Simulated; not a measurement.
Calculated with an electronic-structure code (gas phase, PBE0-D4/def2-TZVP geometries, no zero-point term in ΔE). CCSD(T)/CBS is the MP2 limit (def2-TZVPP, def2-QZVPP) plus CCSD(T) − MP2 in def2-TZVPP, frozen cores. Functionals use def2-TZVPP. B3LYP here is the variant with VWN-RPA as its local correlation; programs differ in this. def2 core potentials past Kr. For Sb, Sn outer-core shells are correlated without core-valence functions, which leaves a few kJ/mol of doubt a bond. One conformer a species, not always the lowest.

Reaction (redistribution): `[SiH3][SbH2]` + `SC[O][SnH3]` → `SC[SiH2][SbH2]` + `[OH][SnH3]`

```
             level  ΔE (kJ/mol)  difference from CCSD(T)/CBS
           PBE0-D4        -62.9                          4.6
          B3LYP-D4        -58.6                          8.9
           ωB97X-V        -59.2                          8.3
           ωB97M-V        -63.5                          4.0
            B2PLYP        -62.9                          4.6
            r2SCAN        -59.9                          7.6
              PBE0        -62.6                          4.9
             B3LYP        -58.6                          8.9
     HF/def2-TZVPP        -57.2                         10.3
    MP2/def2-TZVPP        -72.0                         -4.5
SCS-MP2/def2-TZVPP        -66.8                          0.7
   CCSD/def2-TZVPP        -64.7                          2.8
     HF/def2-QZVPP        -57.9                          9.6
    MP2/def2-QZVPP        -74.2                         -6.7
      HF/CBS(def2)        -58.0                          9.5
     MP2/CBS(def2)        -75.4                         -7.9
       CCSD(T)/CBS        -67.5                            0
```

Largest T1 diagnostic among the species: 0.014.

In def2-TZVPP, CCSD(T) changes the Hartree–Fock value by −6.8 kJ/mol (the triples alone add +0.7 kJ/mol) and MP2 changes it by −14.8 kJ/mol. From PBE to PBE0 (25 % exact exchange), in def2-TZVPP and without D4, ΔE moves by −3.6 kJ/mol.

CCSD(T)/CBS has its own doubt, a few kJ/mol and more with outer-core shells, so smaller differences from it don't rank the levels.

Wall times of runs on species here (6 to 11 atoms): PBE0-D4/def2-TZVPP single point (4 runs), 0.8 to 4.1 s each; B97M-V/def2-TZVPP single point (2 runs), 2.5 to 6.5 s each; wB97M-V/def2-TZVPP single point (4 runs), 3.2 to 15 s each; PBE0-D4/def2-TZVP relaxation (4 runs), 5.5 to 36 s each; PBE0-D4/def2-TZVP vibrational analysis (2 runs), 21 to 92 s each; CCSD(T)/def2-TZVPP single point (4 runs), 9 s to 4.2 min each. They ran on 2 to 4 threads of Arm Neoverse V1 (where recorded). Some hosts were shared with other jobs. The program was a development build.
